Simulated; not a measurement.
The numbers below are computed, except where a source is named.
Q: All-electron atom: Np4+ in [Rn] 5f3 (the NIST ground configuration). Level of theory: non-relativistic Kohn-Sham, PBE, spin-polarised, spherical densities, point nucleus; open shells are filled with parallel spins first (spin-orbit coupling, left out, can overturn this in heavy ions); relativity is left out, which matters for an element this heavy (a radial shooting solver on a logarithmic mesh with Libxc functionals). Some entries of the table are withheld. Estimate them.

| orbital | occ. | eigenvalue (eV) | <1/r> (bohr^-1) | <r^2> (bohr^2) |
|---|---|---|---|---|
| 1s down | 1 | -102777.6 | 92.44 | 0.0003531 |
| 1s up | 1 | -102777.6 | 92.44 | 0.0003531 |
| 2s up | 1 | -17895.53 | 21.93 | 0.005418 |
| 2s down | 1 | -17895.50 | 21.93 | 0.005418 |
| 2p up | 3 | -17321.18 | 21.98 | 0.003977 |
| 2p down | 3 | -17321.16 | 21.98 | 0.003977 |
| 3s up | 1 | -4554.609 | 8.642 | 0.03260 |
| 3s down | 1 | -4554.142 | 8.642 | 0.03260 |
| 3p up | 3 | -4273.160 | 8.607 | 0.02972 |
| 3p down | 3 | -4272.733 | 8.607 | 0.02972 |
| 3d up | 5 | -3747.398 | 8.559 | 0.02247 |
| 3d down | 5 | -3747.088 | 8.559 | 0.02246 |
| 4s up | 1 | -1184.392 | 3.920 | 0.1461 |
| 4s down | 1 | -1184.222 | 3.920 | 0.1460 |
| 4p up | 3 | -1054.074 | 3.845 | 0.1465 |
| 4p down | 3 | -1053.892 | 3.845 | 0.1464 |
| 4d up | 5 | -811.0525 | 3.695 | 0.1451 |
| 4d down | 5 | -810.8285 | 3.695 | 0.1450 |
| 4f up | 7 | -474.2105 | 3.462 | 0.1360 |
| 4f down | 7 | -473.8475 | 3.462 | 0.1360 |
| 5s up | 1 | -290.3701 | 1.825 | 0.6141 |
| 5s down | 1 | -288.6799 | 1.829 | 0.6122 |
| 5p up | 3 | -239.6136 | 1.737 | 0.6687 |
| 5p down | 3 | -237.8205 | 1.741 | 0.6664 |
| 5d up | 5 | -150.7200 | 1.540 | 0.8282 |
| 5d down | 5 | -148.7326 | 1.544 | 0.8259 |
| 6s up | 1 | -73.0742 | 0.8093 | 2.834 |
| 6s down | 1 | -71.7089 | 0.8010 | 2.879 |
| 6p up | 3 | -57.8810 | 0.7320 | 3.428 |
| 6p down | 3 | -56.7773 | 0.7229 | 3.492 |
| 5f up | 3 | -49.6234 | 1.108 | 1.617 |
| 5f down | 0 | -47.6251 | 1.102 | 1.653 |
| 6d up | 0 | (1) | (2) | 5.580 |
| 6d down | 0 | (3) | (4) | 5.714 |
| 7s up | 0 | -27.7315 | 0.3866 | (5) |
| 7s down | 0 | -27.4487 | 0.3837 | (6) |

A: 
(1) 6d up eigenvalue (eV): -34.8993
(2) 6d up <1/r> (bohr^-1): 0.5683
(3) 6d down eigenvalue (eV): -34.3030
(4) 6d down <1/r> (bohr^-1): 0.5596
(5) 7s up <r^2> (bohr^2): 11.94
(6) 7s down <r^2> (bohr^2): 12.13

Run time: the run behind this needed 0.26 s of wall time on one thread (processor not recorded).
